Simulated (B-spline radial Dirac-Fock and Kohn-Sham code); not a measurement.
Level of theory: Dirac-Fock (average of configuration) total-energy differences with a finite nucleus, the Breit interaction including its frequency dependence, and self-energy and vacuum-polarisation corrections; a B-spline atomic structure program. No correlation.

Q: An atom or ion in its tabulated ground configuration has these computed binding energies (the last is its least bound level). Which is it?

```
level  binding energy (eV)
    K              78890.5
   L1              17758.9
   L3              15670.2
   M1               7098.4
 M2,3               6641.0
```

A: Os⁶¹⁺: Z = 76 with 15 electrons, [Ne] 3s2 3p3. The hydrogen-like estimate √(E/Ry) = 76.1 for the K level lies 0.1 above Z (screening lowers it, relativity raises it); the outermost level, at 6641.0 eV, points to the charge.

Q: An atom or ion in its tabulated ground configuration has these computed binding energies (the last is its least bound level). Which is it?

```tsv
level	binding energy (eV)
L3	16581.2
M2	5115.1
M3	4330.5
M5	3611.8
N6	616.5
O2	491.0
O4,5	339.7
```

A: Th¹⁵⁺: Z = 90 with 75 electrons, [Xe] 4f14 5d7.

Q: An atom or ion in its tabulated ground configuration has these computed binding energies (the last is its least bound level). Which is it?

```
level  binding energy (eV)
   L1              17939.8
   L3              14659.1
   N2               1335.7
   N5                931.3
   N6                633.7
   O1                585.7
 O2,3                505.2
```

A: At¹⁹⁺: Z = 85 with 66 electrons, [Kr] 4d10 4f14 5s2 5p4.

Q: Identify the element and charge state from the binding energies below (tabulated ground configuration; the least bound level is included).

```tsv
level	binding energy (eV)
L2	29753.1
L3	25634.0
M1	12500.1
```

A: Np⁸²⁺: Z = 93 with 11 electrons, [Ne] 3s1.

Q: An atom or ion in its tabulated ground configuration has these computed binding energies (the last is its least bound level). Which is it?

| level | binding energy (eV) |
| --- | --- |
| 1s | 85551.2 |
| 2s | 15378.8 |
| 3p1/2 | 3446.3 |
| 3p3/2 | 2987.5 |
| 4d3/2 | 436.0 |
| 4d5/2 | 415.1 |
| 6s | 28.11 |

A: Tl²⁺: Z = 81 with 79 electrons, [Xe] 4f14 5d10 6s1. The hydrogen-like estimate √(E/Ry) = 79.3 for the K level lies 1.7 below Z (screening lowers it, relativity raises it); the outermost level, at 28.11 eV, points to the charge.
